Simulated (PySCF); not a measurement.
A species of formula C9H9OP has this rotational fingerprint, computed with PBE0/pcSseg-1 in PySCF (dipole) on a GFN2-xTB geometry, gas phase:

* Rotational constants: A = 2554, B = 553.9, C = 459.3 MHz
* Dipole components: |μa| = 3.02 D, |μb| = 1.05 D, |μc| = 0.18 D
* Inertial defect: -10.00 u·Å²
* κ: -0.91

**Question.** Which structure is it? (One computed conformer of each.)
A. `C[P@@]1(=O)C=Cc2ccccc21`
B. `[CH2:1]=[CH:2][c:3]1[cH:4][cH:5][c:6]([C:7]([CH3:8])=[O:9])[p:10][cH:11]1` with C1–C2–C3–C4 -156°, C5–C6–C7–C8 -176°
C. `[CH3:1][CH2:2][c:3]1[o:4][c:5]2[cH:6][cH:7][cH:8][cH:9][c:10]2[p:11]1` with C1–C2–C3–O4 176°

**Answer.** B. It is C=Cc1ccc(C(C)=O)pc1, a near-prolate asymmetric top, point group C1. The candidates at the same level (rigid rotor, commonest isotopes):

| SMILES | A (MHz) | B (MHz) | C (MHz) | μa (D) | μb (D) | μc (D) | Δ (u·Å²) | point group | rotor |
| --- | --- | --- | --- | --- | --- | --- | --- | --- | --- |
| C[P@@]1(=O)C=Cc2ccccc21 | 1886 | 818.4 | 666.9 | 2.66 | 1.54 | 3.24 | -127.69 | C1 | asymmetric top |
| C=Cc1ccc(C(C)=O)pc1 | 2554 | 553.9 | 459.3 | 3.02 | 1.05 | 0.18 | -10.00 | C1 | near-prolate asymmetric top |
| CCc1oc2ccccc2p1 | 2728 | 642.4 | 523.5 | 0.18 | 0.94 | 0.01 | -6.45 | near Cs | asymmetric top |

`C[P@@]1(=O)C=Cc2ccccc21` has B 48 % too high; `CCc1oc2ccccc2p1` has B 16 % too high. No structure here is proved a minimum.

Timing: 3 timed runs behind this (PBE0/pcSseg-1 NMR shielding; inputs of 20 atoms) took 2 to 2.9 min of wall time each, on one thread of Intel Xeon Platinum 8259CL (where recorded). Some hosts were shared with other jobs, which can slow a run.
